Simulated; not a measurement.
Total energies of WO2(SMe)2 (C2H6O2S2W) from the program at PBE-D4/def2-TZVPD, gas phase (1 Eh = 27.2114 eV = 2625.5 kJ/mol). The reference geometry is relaxed at r2SCAN-D4/def2-SVP.

```json
{"state": "charge 0 singlet", "geometry": "reference", "energy (Eh)": "-1093.54040"}
{"state": "charge -1 doublet", "geometry": "reference", "energy (Eh)": "-1093.56590"}
{"state": "charge -1 doublet", "geometry": "relaxed at r2SCAN-D4/def2-SVPD", "energy (Eh)": "-1093.59453"}
```

In the def2 sets W takes a core potential; there is no spin–orbit coupling.

(1) Work out the vertical electron affinity, to the doublet.

(2) How much does the charge -1 doublet relax, and what is the adiabatic electron affinity?

(1) E(charge 0 singlet) − E(charge -1 doublet) = -1093.54040 − (-1093.56590) = 0.02550 Eh = 0.69 eV.

(2) Relaxation: -1093.56590 − (-1093.59453) = 0.02863 Eh = 0.78 eV. Adiabatic electron affinity: 0.05413 Eh = 1.47 eV, without zero-point energy. 

At PBE-D4/def2-TZVPD the highest occupied level of the charge -1 doublet lies above zero (up to 1.71 eV). By energy differences its removal costs 0.69 eV (vertical, to the charge 0 singlet, at PBE-D4/def2-TZVPD); a positive level beside a positive removal energy at the same level points to self-interaction error. At PBE-D4/def2-TZVPD the highest occupied level of the relaxed charge -1 doublet lies above zero (up to 0.35 eV). By energy differences its removal costs 1.47 eV (each at its own geometry, to the charge 0 singlet, at PBE-D4/def2-TZVPD); the vertical value is larger still, so the positive level points to self-interaction error.

Timing: 3 timed runs behind this (PBE-D4/def2-TZVPD single point; inputs of 13 atoms) needed 2.9 to 9 s of wall time each, on one NVIDIA H100 GPU, with 2 threads of AMD EPYC 7R13. Launch command: `dft run in.yaml --threads 2 --pin off --events-out ev --progress --plain --max-ram 32768MiB --backend cuda --devices 0, --max-vram 18GiB`. The hosts and some GPUs were shared with other jobs. The program was a development build.
